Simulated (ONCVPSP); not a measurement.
**LDA (Perdew-Zunger) ONCV dataset for Nb (Z = 41), scalar-relativistic all-electron reference.**

* Element: Nb
* Generator: ONCVPSP 4.0.1
* Type: optimised norm-conserving Vanderbilt (ONCV)
* Functional: LDA (Perdew-Zunger)
* Relativity: scalar-relativistic
* Frozen core: [Ar] 3d10
* Valence charge: 13
* Reference configuration: 4s2 4p6 4d4 5s1
* Partial waves: 4s+5s: rc 1.55 bohr, ncon 3, nbas 7, qcut 6.1 1/bohr, 2 projectors; 4p: rc 1.60 bohr, ncon 4, nbas 7, qcut 10.7 1/bohr, 1 projector; 4d: rc 2.55 bohr, ncon 4, nbas 9, qcut 9 1/bohr, 1 projector
* Local potential: polynomial inside 1.25 bohr (lpopt 5, dvloc0 1 Ha)
* Core correction: Teter function, fcfact 3, rcfact 1.35

All-electron outer shells of the reference configuration (LDA (Perdew-Zunger), scalar-relativistic, ld1.x):

```tsv
shell	level (eV)	outermost node (bohr)	outermost maximum (bohr)
3d	-196.60	–	0.33
4s	-58.46	0.53	1.02
4p	-34.61	0.54	1.12
5s	-4.20	1.40	3.04
4d	-3.21	0.55	1.51
```

What the tests gave:

```
Cutoffs needed             : 31 Ha and 38 Ha (the cutoffs (Ha) at which the residual kinetic energy of the hardest occupied pseudo-wave falls to 1 and 0.1 mHa per electron)
Ghost test                 : no bound ghost flagged; GHOST(+) flagged for s at 183.5 eV
Configuration tests        : 2 of 4 tests not solved or not reliable
rms error of d²Exc/dni dnj : 3.51 mHa without and 0.77 mHa with the model core
```

Generation and tests took about 2.3 s on one core of a shared server CPU.
